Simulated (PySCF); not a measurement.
C$_{2}$H$_{5}$Zn (SMILES C[CH2][Zn+]), charge +1, singlet, geometry from GFN2-xTB (such geometries of metal compounds can be far from the true shape).

Input for PySCF:
```python
from pyscf import gto, scf, dft, tdscf

mol = gto.Mole()
mol.atom = '''
    Zn    0.46399101    0.64147567    0.48256931
    C    -0.09640444   -1.12394308   -0.51881144
    C    -1.44585596   -1.04015037   -1.09867530
    H     0.01070717   -1.83332883    0.30507646
    H     0.71761962   -1.17827223   -1.24538248
    H    -1.54427326   -0.29388523   -1.88801876
    H    -2.24132020   -0.93980002   -0.35919767
    H    -1.60890132   -2.01442317   -1.58463633
'''
mol.basis = 'cc-pvdz'
mol.charge = 1
mol.verbose = 4
mol.build()

mf = dft.RKS(mol)
mf.xc = 'b3lyp'
mf.kernel()
td = mf.TDDFT()
td.nstates = 5
td.kernel()
td.analyze()
```

Q: Predict the number of basis functions from B3LYP/cc-pVDZ, TDDFT (PySCF).

A: 96

Q: Give the HOMO-LUMO gap at the level B3LYP/cc-pVDZ, TDDFT.

A: 4.19 eV

Q: Estimate the HOMO energy that B3LYP/cc-pVDZ, TDDFT returns for this input.

A: -13.33 eV

Q: What is the computed total energy (B3LYP/cc-pVDZ, TDDFT)?

A: -1858.4076 Eh

Q: Give the nuclear repulsion energy at the level B3LYP/cc-pVDZ, TDDFT.

A: 140.6760 Eh
